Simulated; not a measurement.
The numbers below are computed, except where a source is named.
The terbium ion Tb+, configuration [Kr] 4d10 4f9.5 5s1.5 5p6 6s1 (fractional occupations, a model configuration). Level of theory: Dirac Kohn-Sham, BLYP, spin-unpolarised, spherical densities, point nucleus; open shells are shared between the two j in proportion to 2j + 1 (a radial shooting solver on a logarithmic mesh with Libxc functionals).

Normalised radial functions P(r) = r R(r) (large component), r in bohr:

| r | 4f5/2 |
|---|---|
| 0.0007735 | 0.0000 |
| 0.00122 | 0.0000 |
| 0.001941 | 0.0000 |
| 0.003062 | 0.0000 |
| 0.00487 | 0.0000 |
| 0.007684 | 0.0000 |
| 0.01222 | 0.0001 |
| 0.01928 | 0.0004 |
| 0.03042 | 0.0019 |
| 0.04838 | 0.0092 |
| 0.07634 | 0.0379 |
| 0.1214 | 0.1341 |
| 0.1916 | 0.3672 |
| 0.3047 | 0.7487 |
| 0.4807 | 1.0391 |
| 0.7584 | 0.9709 |
| 1.206 | 0.6414 |
| 1.903 | 0.3224 |
| 3.027 | 0.1225 |
| 4.775 | 0.0330 |
| 7.595 | 0.0043 |
| 11.98 | 0.0002 |

4f5/2: eigenvalue -8.913 eV, 0 radial nodes, <r> = 0.913 bohr, 90 % of the charge inside 1.62 bohr.

Time and hardware: the run behind this took 0.18 s of wall time on one thread (processor not recorded).
